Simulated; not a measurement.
Reactions of C$_{2}$H$_{9}$NSi$_{2}$, SMILES `C=C(N)[SiH2][SiH3]`.

Program: an electronic-structure code. Geometries: PBE0-D4/def2-TZVP. ΔE: electronic, gas phase. CCSD(T)/CBS is the MP2 limit (def2-TZVPP, def2-QZVPP) plus CCSD(T) − MP2 in def2-TZVPP, frozen cores. This one scheme is used for every species. DFT in def2-TZVPP. Elements past krypton have def2 core potentials. For Ge, Te outer-core shells are correlated without core-valence functions, which leaves a few kJ/mol of doubt a bond. Scalar relativity is left out up to krypton. Each species was taken in one conformer, which may not be the lowest.

```tsv
reaction	CCSD(T)/CBS(def2) (kJ/mol)
`C=C(N)[SiH2][SiH3]` + `F[CH2][GeH3]` → `C=C(N)[SiH3]` + `F[CH]([SiH3])[GeH3]`	14
`C=C(N)[SiH2][SiH3]` + H₂Te → `[SiH3][TeH]` + `C=C(N)[SiH3]`	-58
`C=C(N)[SiH2][SiH3]` + H₂S → `C=C(S)[SiH2][SiH3]` + NH₃	?
`C=C(N)[SiH2][SiH3]` + `O[SiH2][NH][AlH2]` → `[AlH2][NH][SiH2]O[SiH3]` + `C=C(N)[SiH3]`	-103
`C=C(N)[SiH2][SiH3]` → `N=CC[SiH2][SiH3]`	-10
`C=C(N)[SiH2][SiH3]` + `OB[SiH3]` → `[SiH3]BO[SiH3]` + `C=C(N)[SiH3]`	?
`C=C(N)[SiH2][SiH3]` + `[SiH3]S` → `C=C(N)S[SiH3]` + disilane	?
`C=C(N)[SiH2][SiH3]` + `C=C[NH][GeH3]` → `[SiH3][SiH2][NH][GeH3]` + `C=CC(=C)N`	-91
`C=C(N)[SiH2][SiH3]` + CH₃OH → `C=C(N)OC` + disilane	25
`C=C(N)[SiH2][SiH3]` + HCl → `C=C(Cl)[SiH2][SiH3]` + NH₃	1
```

(1) Fill in the missing values. (Best estimate.)

Largest T1 diagnostic: 0.014, for `OB[SiH3]`.

## Answers

(1) The calculation gave: `C=C(N)[SiH2][SiH3]` + H₂S → `C=C(S)[SiH2][SiH3]` + NH₃: -14.4 kJ/mol; `C=C(N)[SiH2][SiH3]` + `OB[SiH3]` → `[SiH3]BO[SiH3]` + `C=C(N)[SiH3]`: -79.0 kJ/mol; `C=C(N)[SiH2][SiH3]` + `[SiH3]S` → `C=C(N)S[SiH3]` + disilane: +28.0 kJ/mol.

Wall times of runs on species here (2 to 14 atoms): PBE0-D4/def2-TZVPP single point (24 runs), 0.2 to 5.5 s each; PBE0-D4/def2-TZVP relaxation (24 runs), 0.6 s to 2 min each; MP2/def2-QZVPP single point (19 runs), 5.5 to 46 s each; PBE0-D4/def2-TZVP vibrational analysis (20 runs), 1.5 s to 3.7 min each. They ran on 2 to 4 threads of various AMD EPYC and Arm Neoverse processors (where recorded). Some hosts were shared with other jobs. The program was a development build.
